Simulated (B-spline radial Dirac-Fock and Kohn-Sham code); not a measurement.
# The W-like isoelectronic sequence (74 electrons), Z = 88 to 110

Calculated with a B-spline atomic structure program, using relaxed Dirac-Fock hole states (ΔSCF) with Breit and QED corrections and a finite nucleus. Binding energies in eV, tabulated ground configurations ([Xe] 4f14 5d6 throughout). Correlation and solid-state effects are left out.

```tsv
ion	1s	4p3/2	4d3/2	4f5/2	outermost level	NIST ionisation energy
Ra¹⁴⁺	104176.0	1141.0	897.2	543.0	301.8 (5d)	299 ± 3
Ac¹⁵⁺	107042.0	1207.6	958.1	594.2	333.1 (5d)	330 ± 3
Th¹⁶⁺	109959.2	1276.1	1021.1	647.3	365.7 (5d)	362 ± 3
Pa¹⁷⁺	112942.9	1346.6	1085.9	702.2	399.4 (5d)	395 ± 3
U¹⁸⁺	115975.7	1419.1	1152.7	758.9	434.4 (5d)	431 ± 3
Np¹⁹⁺	119082.7	1493.4	1221.4	817.4	470.5 (5d)	466 ± 4
Pu²⁰⁺	122238.4	1569.8	1292.0	877.6	507.8 (5d)	503 ± 4
Am²¹⁺	?	?	?	?	?	?
Cm²²⁺	128765.6	1728.2	1439.0	1003.5	586.0 (5d)	580 ± 4
Bk²³⁺	132127.7	1810.4	1515.3	1069.1	626.8 (5d)	621 ± 4
Cf²⁴⁺	135556.8	1894.4	1593.5	1136.4	668.9 (5d)	662 ± 4
Es²⁵⁺	139058.7	1980.4	1673.6	1205.5	712.1 (5d)	705 ± 4
Fm²⁶⁺	142631.0	2068.3	1755.6	1276.4	756.4 (5d)	749 ± 4
Md²⁷⁺	146281.0	2158.2	1839.6	1349.0	801.9 (5d)	794 ± 4
No²⁸⁺	150008.2	2249.9	1925.4	1423.3	848.6 (5d)	840 ± 4
Lr²⁹⁺	153809.5	2343.7	2013.1	1499.4	896.5 (5d)	888 ± 4
Rf³⁰⁺	157697.4	2439.3	2102.7	1577.2	945.5 (5d)	936 ± 4
Db³¹⁺	161669.6	2536.9	2194.3	1656.7	995.7 (5d)	985 ± 4
Sg³²⁺	165728.6	2636.4	2287.7	1738.0	1047.0 (5d)	1036 ± 4
Bh³³⁺	169877.0	2737.8	2383.1	1821.0	1099.5 (5d)	1088 ± 5
Hs³⁴⁺	174121.1	2841.2	2480.3	1905.7	1153.1 (5d)	1140 ± 5
Mt³⁵⁺	178447.7	2946.5	2579.5	1992.1	1207.9 (5d)	1195 ± 5
Ds³⁶⁺	182875.6	3053.8	2680.6	2080.3	1263.9 (5d)	1250 ± 5
```

Q: Fill in the row of Am²¹⁺.

A: 1s 125465.7, 4p3/2 1648.0, 4d3/2 1364.5, 4f5/2 939.7, outermost 546.3 (5d), NIST 541 ± 4 eV.

NIST's values are for the lowest levels; a dash marks a value that is missing or belongs to another shell. Their kind here: theoretical. Where a p, d or f shell is open in either ion the computed value averages over both j values and all terms, while the table refers to the lowest levels; that difference holds spin-orbit splitting (largest in heavy or highly charged ions), term energies where several electrons share open shells, and correlation, and it can reach 10 % or more.
